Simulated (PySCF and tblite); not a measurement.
Values are calculated unless marked as measured or tabulated.
Molecule: C₆H₉N, numbered as in [N:1]#[C:2][CH:3]1[CH2:4][CH2:5][CH2:6][CH2:7]1; H named by carrier, a and b as here (phase angle P 144°, Å):

```
N1       3.268    0.853   -0.269
C2       2.138    0.739   -0.406
C3       0.717    0.575   -0.557
C4      -0.049    0.987    0.712
C5      -1.346    0.195    0.593
C6      -0.875   -1.180    0.118
C7       0.330   -0.904   -0.798
H3       0.390    1.193   -1.400
H4a      0.503    0.671    1.598
H4b     -0.205    2.063    0.765
H5a     -1.993    0.654   -0.157
H5b     -1.892    0.145    1.533
H6a     -1.660   -1.728   -0.399
H6b     -0.561   -1.773    0.978
H7a      1.164   -1.564   -0.557
H7b      0.078   -1.060   -1.847
```

The ring 3–4–5–6–7 is held at Altona–Sundaralingam phase angles P (ν_j = ν_max cos(P + 144°(j − 2)), ν_j about the bond from ring atom j to j + 1, counted from 0) and the rest relaxed at GFN2-xTB. Energies: B3LYP/pcSseg-1 + D3(BJ). Couplings: B3LYP/6-31G* with H pcJ-1, gas phase, for ¹H. Programs: tblite and PySCF.

One held structure gave ³J(H6b,H7b) = 13.5, ³J(H4a,H5a) = 8.2, ³J(H5b,H6a) = 0.2, ³J(H4b,H5b) = 1.9, ³J(H6a,H7a) = 0.5, ³J(H3,H7a) = 0.4, ³J(H5a,H6b) = 12.8, ³J(H3,H4a) = 1.9 Hz.

At which phase angle P was it held?
A. 216°
B. 288°
C. 72°
D. 144°
E. 0°

A. It lies 0.23 kcal/mol above the lowest point.

The calculation behind this (16 atoms in its input) took 4.8 min of wall time on one thread of Arm Neoverse V2, with a peak memory of 0.89 GiB. The host was shared with other jobs.
